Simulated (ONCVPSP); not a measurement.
**V: excitation energies, all-electron against ONCV**

vanadium (V), optimised norm-conserving Vanderbilt (ONCV), made with ONCVPSP 4.0.1 (PBE, scalar-relativistic). Core [Ne] 3s2, reference 3p6 3d3 4s1.5 4p0.5. Waves: 4s: rc 2.55 bohr, ncon 5, nbas 9, qcut 2.5 1/bohr, 2 projectors, debl 2 Ha; 3p+4p: rc 2.05 bohr, ncon 5, nbas 10, qcut 7 1/bohr, 2 projectors; 3d: rc 2.30 bohr, ncon 4, nbas 9, qcut 5.5 1/bohr, 2 projectors, debl 3.1 Ha. Local part: polynomial inside 1.45 bohr (lpopt 1, dvloc0 -1 Ha). Core correction: polynomial model core, fcfact 0.45.

Energies are relative to the spin-unpolarised reference configuration 3p6 3d3 4s1.5 4p0.5; without spin polarisation the order of configurations can differ from experiment. Not all tests gave a result: 1 of 4 tests not solved or not reliable.

```
valence configuration  charge  ΔE all-electron (eV)  error AE − PS (meV)
      3p6 3d3 4s2 4p0       0                -1.651                 -0.8
      3p6 3d3 4s1 4p0      +1                 6.084                 -0.8
      3p6 3d3 4s0 4p0      +2                20.380                  -25
```

Note: no bound ghost flagged; GHOST(+) flagged for s at 25.0 eV.

Run time: the ONCVPSP run behind this needed 4 s (wall time) on one thread (processor not recorded).
